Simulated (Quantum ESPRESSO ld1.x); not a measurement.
The numbers below are computed, except where a source is named.
The radon ion Rn2+, configuration [Xe] 4f14 5d9 6s2 6p4 6d1 (not the ground configuration). Code: ld1.x of Quantum ESPRESSO 7.5. Model: Dirac Kohn-Sham, revPBE, spin-unpolarised, spherical densities, point nucleus; open shells fill j = l - 1/2 first.

Spin-orbit splittings of the eigenvalues, e(l+1/2) - e(l-1/2), with zeta = 2 splitting/(2l+1) and mean radii in bohr:

shell  occ.  splitting (eV)  zeta (eV)  <r> j=l-1/2  <r> j=l+1/2
2p        6            2752       1834      0.05102      0.06045
3p        6           622.4      414.9       0.1532       0.1703
3d       10           130.2      52.10       0.1475       0.1526
4p        6           156.5      104.3       0.3563       0.3914
4d       10           29.14      11.66       0.3923       0.4032
4f       14           7.048      2.014       0.4041       0.4099
5p        6           33.05      22.03       0.8082       0.8900
5d        9           4.600      1.840        1.039        1.071
5f        0          0.1942    0.05549        2.538        2.612
6p        4           4.934      3.289        1.997        2.219
6d        1          0.4049     0.1620        3.223        3.322

Timing: the run behind this needed 1.3 s (wall time) on one thread (processor not recorded).
